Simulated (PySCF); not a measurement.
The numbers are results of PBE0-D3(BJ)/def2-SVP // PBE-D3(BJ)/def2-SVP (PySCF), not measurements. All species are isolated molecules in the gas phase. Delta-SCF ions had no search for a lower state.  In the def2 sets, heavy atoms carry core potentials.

Reference species: (CH3Sn)4S6 (neutral, multiplicity 1).

```
Property                                  Result
--------------------------------------  --------
vertical ionisation energy (Delta-SCF)   8.44 eV
LUMO                                    -1.86 eV
dipole moment                             0.02 D
S1 oscillator strength                     0.000
```

After changing the organic group, the group-14 element or both: the vertical ionisation energy (Delta-SCF) falls by 0.20 eV; the LUMO rises by 0.58 eV; the dipole moment stays essentially unchanged; the S1 oscillator strength is nearly the same.

Q: What was changed between the two runs? The new species is one of these.
A) (CH3Si)4S6
B) (C6H5Si)4S6
C) (C6H5Sn)4S6

A: B, (C6H5Si)4S6
